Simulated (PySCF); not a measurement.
The PySCF input:
```python
from pyscf import gto, scf, mp

mol = gto.Mole()
mol.atom = '''
    F     0.00000000    0.00000000    0.00000000
'''
mol.basis = 'def2-svp'
mol.charge = 1
mol.spin = 2
mol.verbose = 4
mol.build()

mf = scf.UHF(mol)
mf.kernel()

pt = mp.MP2(mf)
pt.kernel()
print('E(MP2) = %.10f' % pt.e_tot)
```

### Question
What MP2 correlation energy does MP2/def2-SVP in PySCF give?

### Answer
-0.0963 Eh

### Question
Give the total energy at the level MP2/def2-SVP.

### Answer
-98.8008 Eh

### Question
Predict the number of basis functions from MP2/def2-SVP.

### Answer
14

These values belong to the state on which the SCF converged, which isn't shown to be the lowest.
